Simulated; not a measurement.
`Cl[Si](Cl)(Cl)[GeH3]` + `NC(=O)S` → `O=C(S)[NH][GeH3]` + `Cl[SiH](Cl)Cl`  (cleavage of the Ge–Si bond)

Computed with an electronic-structure code on PBE0-D4/def2-TZVP structures; ΔE is electronic, products minus reactants. CBS: MP2 limit from def2 TZ/QZ plus the TZ coupled-cluster correction, frozen cores. This one scheme is used for every species. Functionals use def2-TZVPP. B3LYP here is the variant with VWN-RPA as its local correlation; programs differ in this. HSE06 is defined as in plane-wave codes. For Ge outer-core shells are correlated without core-valence functions, which leaves a few kJ/mol of doubt a bond. Scalar relativity is left out up to krypton. Each species was taken in one conformer, which may not be the lowest.

```tsv
level	ΔE (kJ/mol)	difference from CCSD(T)/CBS
LDA (SPW92)	7.9	17.2
PBE-D4	10.2	19.5
revPBE-D4	6.9	16.2
BLYP-D4	1.3	10.6
r2SCAN-D4	-1.7	7.6
B97M-V	-5.4	3.9
PBE0-D4	5.1	14.4
B3LYP-D4	-1.8	7.5
r2SCAN0-D4	-3.1	6.2
HSE06-D4	5.3	14.6
BHLYP-D4	-7.4	1.9
CAM-B3LYP-D4	-8.5	0.8
ωB97X-V	-8.8	0.5
ωB97M-V	-7.1	2.2
B2PLYP	-11.2	-1.9
PBE-QIDH	-8.1	1.2
revPBE	8.5	17.8
BLYP	-1.3	8.0
r2SCAN	-2.0	7.3
PBE0	3.3	12.6
r2SCANh	-2.7	6.6
r2SCAN0	-3.7	5.6
HSE06	3.3	12.6
BHLYP	-12.6	-3.3
CAM-B3LYP	-10.8	-1.5
LC-ωPBE	-5.2	4.1
RPA@PBE/def2-TZVPP	-19.0	-9.7
HF/def2-SVP	-29.2	-19.9
MP2/def2-SVP	-26.2	-16.9
CCSD/def2-SVP	-23.5	-14.2
CCSD(T)/def2-SVP	-23.3	-14.0
MP2/def2-TZVPP	-17.7	-8.4
SCS-MP2/def2-TZVPP	-21.6	-12.3
CCSD/def2-TZVPP	-15.7	-6.4
CCSD(T)/def2-TZVPP	-15.0	-5.7
HF/def2-QZVPP	-25.9	-16.6
MP2/def2-QZVPP	-14.6	-5.3
SCS-MP2/def2-QZVPP	-19.1	-9.8
HF/CBS(def2)	-25.9	-16.6
CCSD/CBS(def2)	-10.0	-0.7
CCSD(T)/CBS	-9.3	0
```

Largest T1 diagnostic among the species: 0.015.

In def2-TZVPP, CCSD(T) changes the Hartree–Fock value by +10.3 kJ/mol (the triples alone add +0.7 kJ/mol) and MP2 changes it by +7.5 kJ/mol. From PBE to PBE0 (25 % exact exchange), in def2-TZVPP and without D4, ΔE moves by −5.2 kJ/mol. At CCSD(T), def2-SVP lies −14.0 kJ/mol from the extrapolated value and def2-TZVPP −5.7 kJ/mol.

CCSD(T)/CBS has its own doubt, a few kJ/mol and more with outer-core shells, so smaller differences from it don't rank the levels.

Wall times of runs on species here (5 to 10 atoms): LC-wPBE/def2-TZVPP single point (3 runs), 1.2 to 4 s each on 2 to 4 threads; PBE0-D4/def2-TZVPP single point (4 runs), 1.4 to 5.5 s each on 2 to 4 threads; B3LYP-D4/def2-TZVPP single point (4 runs), 2.1 to 8.5 s each on 2 to 4 threads; CCSD(T)/def2-QZVPP single point, 7.5 s on one NVIDIA H100 GPU, with 2 threads; wB97M-V/def2-TZVPP single point (4 runs), 5.5 to 19 s each on 2 to 4 threads; CCSD(T)/def2-TZVPP single point (4 runs), 17 s to 4.7 min each on 2 to 4 threads. They ran on Arm Neoverse V1 or Arm Neoverse V2 (where recorded). Some hosts and some GPUs were shared with other jobs. The program was a development build.
